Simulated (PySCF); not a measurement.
Input for PySCF:
```python
from pyscf import gto, scf, dft

mol = gto.Mole()
mol.atom = '''
    Ge   -0.00059285   -0.00984996    0.71845420
    Cl    1.03004534    1.30072876   -0.65763687
    Cl   -1.02892939   -1.28218766   -0.69474750
'''
mol.basis = 'pcseg-1'
mol.verbose = 4
mol.build()

mf = dft.RKS(mol)
mf.xc = 'lda,vwn'
mf.kernel()
mf.analyze()
```

What number of basis functions does PySCF with SVWN5/pcseg-1 give?

63

What is the computed HOMO-LUMO gap (SVWN5/pcseg-1)?

3.14 eV

Estimate the HOMO energy that SVWN5/pcseg-1 returns for this input.

-7.26 eV

What is the computed dipole moment (SVWN5/pcseg-1)?

1.80 D
